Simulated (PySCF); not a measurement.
Isomers of C6H12BNO.

All values: wB97X-D/def2-SVPD (PySCF) at PBE0-D3(BJ)/def2-SVP geometries, gas phase, one conformer each. Core orbitals are frozen in the response; Δα² is half the sum of the squared differences of the principal polarisabilities.

Problem. Rank by dipole moment, lowest first.
A. `[CH3:1][O+:2]([CH3:3])[B@H-:4]([C:5]#[N:6])[CH:7]1[CH2:8][CH2:9]1` with C1–O2–B4–C5 55°, O2–B4–C7–C8 -154°
B. `[BH3-:1][O+:2]1[CH2:3][C@@H:4]([CH3:5])[CH2:6][C@@H:7]1[C:8]#[N:9]` with B1–O2–C3–C4 150°, O2–C3–C4–C5 -157°, C3–C4–C6–C7 40°, C4–C6–C7–C8 86°
C. `[CH3:1]/[CH:2]=[CH:3]\[N:4]([CH:5]=[O:6])[B:7]([CH3:8])[CH3:9]` with C2–C3–N4–C5 61°, C3–N4–C5–O6 -1°
D. `[CH3:1][C:2]#[C:3][CH2:4][C@@H:5]([CH3:6])[O:7][BH:8][NH2:9]` with C3–C4–C5–C6 175°, C4–C5–O7–B8 100°, C5–O7–B8–N9 -7°
E. `[CH3:1]/[CH:2]=[CH:3]/[N:4]([CH:5]=[O:6])[B:7]([CH3:8])[CH3:9]` with C2–C3–N4–C5 44°, C3–N4–C5–O6 -170°
F. `[CH3:1][NH2+:2][B@H-:3]([CH3:4])[c:5]1[cH:6][cH:7][cH:8][o:9]1` with C1–N2–B3–C4 -170°, N2–B3–C5–C6 -130°

Solution. D (2.39 D), C (2.64 D), E (3.53 D), F (4.58 D), B (6.03 D), A (7.01 D).

Problem. Rank by HOMO energy, highest first.
A. `[CH3:1]/[CH:2]=[CH:3]\[N:4]([CH:5]=[O:6])[B:7]([CH3:8])[CH3:9]` with C2–C3–N4–C5 61°, C3–N4–C5–O6 -1°
B. `[CH3:1][NH2+:2][B@H-:3]([CH3:4])[c:5]1[cH:6][cH:7][cH:8][o:9]1` with C1–N2–B3–C4 -170°, N2–B3–C5–C6 -130°
C. `[CH3:1][C:2]#[C:3][CH2:4][B:5]([NH2:6])[O:7][CH2:8][CH3:9]` with C3–C4–B5–N6 0°, C4–B5–O7–C8 -178°, B5–O7–C8–C9 82°
D. `[CH3:1][O+:2]([CH3:3])[B@H-:4]([C:5]#[N:6])[CH:7]1[CH2:8][CH2:9]1` with C1–O2–B4–C5 55°, O2–B4–C7–C8 -154°
E. `[BH3-:1][O+:2]1[CH2:3][C@@H:4]([CH3:5])[CH2:6][C@H:7]1[C:8]#[N:9]` with B1–O2–C3–C4 -159°, O2–C3–C4–C5 -84°, C3–C4–C6–C7 -37°, C4–C6–C7–C8 -95°

Solution. B (-7.68 eV), C (-8.72 eV), A (-9.03 eV), D (-9.83 eV), E (-9.99 eV).

Problem. Rank by HOMO–LUMO gap, highest first.
A. `[CH3:1][NH2+:2][B@H-:3]([CH3:4])[c:5]1[cH:6][cH:7][cH:8][o:9]1` with C1–N2–B3–C4 -170°, N2–B3–C5–C6 -130°
B. `[BH3-:1][O+:2]1[CH2:3][C@@H:4]([CH3:5])[CH2:6][C@H:7]1[C:8]#[N:9]` with B1–O2–C3–C4 -159°, O2–C3–C4–C5 -84°, C3–C4–C6–C7 -37°, C4–C6–C7–C8 -95°
C. `[CH3:1][C:2]#[C:3][CH2:4][C@@H:5]([CH3:6])[O:7][BH:8][NH2:9]` with C3–C4–C5–C6 175°, C4–C5–O7–B8 100°, C5–O7–B8–N9 -7°
D. `[CH3:1]/[CH:2]=[CH:3]\[N:4]([CH:5]=[O:6])[B:7]([CH3:8])[CH3:9]` with C2–C3–N4–C5 61°, C3–N4–C5–O6 -1°
E. `[CH3:1][C:2]#[C:3][CH2:4][B:5]([NH2:6])[O:7][CH2:8][CH3:9]` with C3–C4–B5–N6 0°, C4–B5–O7–C8 -178°, B5–O7–C8–C9 82°
F. `[CH3:1][O+:2]([CH3:3])[B@H-:4]([C:5]#[N:6])[CH:7]1[CH2:8][CH2:9]1` with C1–O2–B4–C5 55°, O2–B4–C7–C8 -154°

Solution. F (11.58 eV), B (11.37 eV), C (10.91 eV), E (10.53 eV), D (10.10 eV), A (9.37 eV).

All values together:

| SMILES | μ (D) | HOMO (eV) | LUMO (eV) | α (Å³) | Δα (Å³) | ΔSCF removal energy (eV) |
| --- | --- | --- | --- | --- | --- | --- |
| C/C=C/N(C=O)B(C)C | 3.53 | -8.94 | 1.07 | 14.83 | 7.02 | 9.02 |
| C[NH2+][B@H-](C)c1ccco1 | 4.58 | -7.68 | 1.69 | 14.59 | 3.86 | 7.79 |
| C[O+](C)[B@H-](C#N)C1CC1 | 7.01 | -9.83 | 1.75 | 13.77 | 3.24 | 9.96 |
| [BH3-][O+]1C[C@@H](C)C[C@@H]1C#N | 6.03 | -9.98 | 1.37 | 13.90 | 2.76 | 10.40 |
| CC#CCB(N)OCC | 2.20 | -8.72 | 1.81 | 14.63 | 7.57 | 8.98 |
| C/C=C\N(C=O)B(C)C | 2.64 | -9.03 | 1.08 | 14.51 | 5.22 | 9.13 |
| [BH3-][O+]1C[C@@H](C)C[C@H]1C#N | 6.37 | -9.99 | 1.39 | 13.79 | 2.18 | 10.41 |
| CC#CC[C@@H](C)OBN | 2.39 | -8.97 | 1.94 | 14.55 | 6.08 | 9.10 |

Conformers: `[CH3:1]/[CH:2]=[CH:3]/[N:4]([CH:5]=[O:6])[B:7]([CH3:8])[CH3:9]` with C2–C3–N4–C5 44°, C3–N4–C5–O6 -170°; `[CH3:1][NH2+:2][B@H-:3]([CH3:4])[c:5]1[cH:6][cH:7][cH:8][o:9]1` with C1–N2–B3–C4 -170°, N2–B3–C5–C6 -130°; `[CH3:1][O+:2]([CH3:3])[B@H-:4]([C:5]#[N:6])[CH:7]1[CH2:8][CH2:9]1` with C1–O2–B4–C5 55°, O2–B4–C7–C8 -154°; `[BH3-:1][O+:2]1[CH2:3][C@@H:4]([CH3:5])[CH2:6][C@@H:7]1[C:8]#[N:9]` with B1–O2–C3–C4 150°, O2–C3–C4–C5 -157°, C3–C4–C6–C7 40°, C4–C6–C7–C8 86°; `[CH3:1][C:2]#[C:3][CH2:4][B:5]([NH2:6])[O:7][CH2:8][CH3:9]` with C3–C4–B5–N6 0°, C4–B5–O7–C8 -178°, B5–O7–C8–C9 82°; `[CH3:1]/[CH:2]=[CH:3]\[N:4]([CH:5]=[O:6])[B:7]([CH3:8])[CH3:9]` with C2–C3–N4–C5 61°, C3–N4–C5–O6 -1°; `[BH3-:1][O+:2]1[CH2:3][C@@H:4]([CH3:5])[CH2:6][C@H:7]1[C:8]#[N:9]` with B1–O2–C3–C4 -159°, O2–C3–C4–C5 -84°, C3–C4–C6–C7 -37°, C4–C6–C7–C8 -95°; `[CH3:1][C:2]#[C:3][CH2:4][C@@H:5]([CH3:6])[O:7][BH:8][NH2:9]` with C3–C4–C5–C6 175°, C4–C5–O7–B8 100°, C5–O7–B8–N9 -7°.

Problem. By how much does the ΔSCF value exceed −ε(HOMO) over the species that have both?

Solution. By 0.08 to 0.43 eV, 0.21 eV on average, over 8 species.

Timing: 8 timed runs behind this (TDDFT wB97X-D/def2-SVPD; inputs of 21 atoms) took 3.3 to 15 min of wall time each (median 8 min), on one thread of various Arm Neoverse processors. The hosts were shared, so the times are rough.
